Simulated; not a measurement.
# Two structures, one formula

Two relaxed structures of C₂H₅BCl (charge +1), singlet (PBE0-D4/def2-TZVP; forces vanish, vibrations not checked).

A:

C1  (0.018, 1.139, -0.184)
C2  (-0.667, 0.006, -0.501)
B3  (0.544, -0.891, 0.463)
Cl4  (-0.146, -1.768, 1.713)
H5  (0.974, 1.376, -0.643)
H6  (-0.347, 1.818, 0.583)
H7  (-1.662, -0.169, -0.108)
H8  (-0.368, -0.571, -1.388)
H9  (1.653, -0.941, 0.064)
(Å)

B:

```
9
angstrom
C 0.0369 1.2784 -0.3737
C -0.5834 0.2336 0.2140
B 0.2991 -0.7969 0.8175
Cl -0.6344 -2.2507 1.6320
H 1.1196 1.3565 -0.4007
H -0.5181 2.0846 -0.8442
H -1.6688 0.1938 0.2190
H 0.3669 -2.9616 2.0542
H 1.4674 -0.9396 0.9186
```

Computed with an electronic-structure code (basis: def2-TZVPP); correlated methods freeze the cores. B3LYP uses VWN-RPA correlation.

(1) Which structure is lower at CCSD(T), and by how much? (An estimate is asked for; the value comes from the calculation.)

T1 diagnostic: at most 0.016.

## Answers

(1) Computed: A, by 44.8 kJ/mol (electronic energy, against the other). By their contacts, A is C₂H₅BCl ([CH2][CH2][BH][Cl]), total charge +1 and B is C₂H₅BCl ([CH2][CH][BH][ClH]), total charge +1.

All methods give the same order:

| method | E(B) − E(A) (kJ/mol) |
| --- | --- |
| PBE-D4 | 45.4 |
| r2SCAN-D4 | 48.4 |
| PBE0-D4 | 47.3 |
| B3LYP-D4 | 40.7 |
| wB97M-V | 47.2 |
| HF | 46.0 |
| MP2 | 46.0 |
| CCSD | 44.3 |
| CCSD(T) | 44.8 |

Labels in which every atom is bracketed show which atoms are joined, not bond orders.

For scale, one of the runs: CCSD(T)/def2-TZVPP, 205 basis functions, launched by `dft run in.yaml --threads 2 --pin off --events-out ev --progress --plain --max-ram 4352MiB`. The run took 48 s on 2 CPU threads of an AMD EPYC 7B13 (shared host), with 2.6 GiB of host memory at its peak.
